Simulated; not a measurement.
Reaction (ligand exchange at the Si–N bond): `BN([SiH3])[SiH2]C` + `C[SiH](S)Cl` → `C[SiH2]S[SiH](C)Cl` + `BN[SiH3]`

Calculated with an electronic-structure code (gas phase, PBE0-D4/def2-TZVP geometries, no zero-point term in ΔE). CBS: MP2 limit from def2 TZ/QZ plus the TZ coupled-cluster correction, frozen cores. DFT in def2-TZVPP. B3LYP here is the variant with VWN-RPA as its local correlation; programs differ in this. Each species was taken in one conformer, which may not be the lowest.

**Question.** Is it downhill or uphill in electronic energy at CCSD(T)/CBS, and by how much? (An estimate is asked.)

**Answer.** Computed: Downhill: ΔE = -0.25 eV.

**Question.** What do these levels give: r2SCAN-D4, B3LYP-D4, ωB97X-V, ωB97M-V, r2SCAN, HF/def2-TZVPP, SCS-MP2/def2-TZVPP, CCSD/def2-TZVPP, MP2/def2-QZVPP, SCS-MP2/def2-QZVPP, HF/CBS(def2), CCSD/CBS(def2)? (Best estimate.)

**Answer.** The calculation gave: r2SCAN-D4 -0.29, B3LYP-D4 -0.26, ωB97X-V -0.25, ωB97M-V -0.25, r2SCAN -0.28, HF/def2-TZVPP -0.16, SCS-MP2/def2-TZVPP -0.21, CCSD/def2-TZVPP -0.19, MP2/def2-QZVPP -0.27, SCS-MP2/def2-QZVPP -0.22, HF/CBS(def2) -0.14, CCSD/CBS(def2) -0.23 eV.

Largest T1 diagnostic among the species: 0.012.

In def2-TZVPP, CCSD(T) changes the Hartree–Fock value by −0.05 eV (the triples alone add −0.02 eV) and MP2 changes it by −0.09 eV. The D4 term adds −0.03 eV with B3LYP and −0.02 eV with PBE0; it sums over pairs of atoms, weighted by their polarisabilities, and B3LYP, whose exchange is more repulsive, gets the larger term.

Wall times of runs on species here (9 to 15 atoms): B97M-V/def2-TZVPP single point (3 runs), 3.6 to 8 s each on 2 to 4 threads, plus one NVIDIA H100 GPU for one of the runs; PBE0-D4/def2-TZVP vibrational analysis (3 runs), 32 s to 2.1 min each on 2 to 4 threads, plus one NVIDIA H100 GPU for one of the runs. They ran on AMD EPYC 7R13 or Arm Neoverse V2 (where recorded). Some hosts and some GPUs were shared, and the program was a development build.
